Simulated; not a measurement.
The niobium ion Nb4+, configuration [Kr] 5s1 (not the ground configuration).

Calculated with a radial shooting solver on a logarithmic mesh with Libxc functionals: scalar-relativistic Kohn-Sham, BLYP, spin-polarised, spherical densities, point nucleus; open shells are filled with parallel spins first (spin-orbit coupling, left out, can overturn this in heavy ions).

Energy parts (hartree):
total: -3816.80535
kinetic: 3930.34797
electron-nucleus: -9125.01083
Hartree: 1495.43987
exchange-correlation: -117.58235

Orbitals (lengths in bohr, moments of r in powers of bohr):
| orbital | occ. | eigenvalue (hartree) | <r> | <r^4> | <1/r> | <r^2> |
|---|---|---|---|---|---|---|
| 1s up | 1 | -693.2544 | 0.03609 | 7.986e-06 | 42.40 | 0.001757 |
| 1s down | 1 | -693.2528 | 0.03609 | 7.986e-06 | 42.40 | 0.001757 |
| 2s up | 1 | -98.64748 | 0.1580 | 0.001493 | 9.526 | 0.02944 |
| 2s down | 1 | -98.64632 | 0.1580 | 0.001493 | 9.526 | 0.02944 |
| 2p up | 3 | -88.30110 | 0.1377 | 0.001070 | 9.273 | 0.02318 |
| 2p down | 3 | -88.29993 | 0.1377 | 0.001070 | 9.273 | 0.02318 |
| 3s up | 1 | -18.04170 | 0.4432 | 0.07869 | 3.253 | 0.2251 |
| 3s down | 1 | -18.03976 | 0.4432 | 0.07867 | 3.253 | 0.2251 |
| 3p up | 3 | -14.66135 | 0.4457 | 0.08762 | 3.092 | 0.2313 |
| 3p down | 3 | -14.65931 | 0.4456 | 0.08758 | 3.093 | 0.2313 |
| 3d up | 5 | -9.13648 | 0.4324 | 0.09931 | 2.858 | 0.2254 |
| 3d down | 5 | -9.13437 | 0.4324 | 0.09923 | 2.858 | 0.2254 |
| 4s up | 1 | -3.96125 | 1.127 | 3.060 | 1.207 | 1.435 |
| 4s down | 1 | -3.95505 | 1.126 | 3.042 | 1.208 | 1.432 |
| 4p up | 3 | -3.04371 | 1.239 | 4.669 | 1.083 | 1.746 |
| 4p down | 3 | -3.03638 | 1.236 | 4.609 | 1.084 | 1.737 |
| 5s up | 1 | -1.38483 | 2.553 | 73.59 | 0.5161 | 7.263 |
| 5s down | 0 | -1.35138 | 2.552 | 74.03 | 0.5171 | 7.267 |

The highest occupied level is 5s up at -37.683 eV. The density falls to 0.001 e/bohr^3 at r = 3.66 bohr. Summed over all electrons, <r^2> = 24.87 bohr^2, which gives a Langevin (diamagnetic) susceptibility term of -19.7 x 10^-6 cm^3/mol.

The run behind this needed 0.26 s of wall time on one thread of Arm Neoverse N1. The host was shared, so the time is rough.
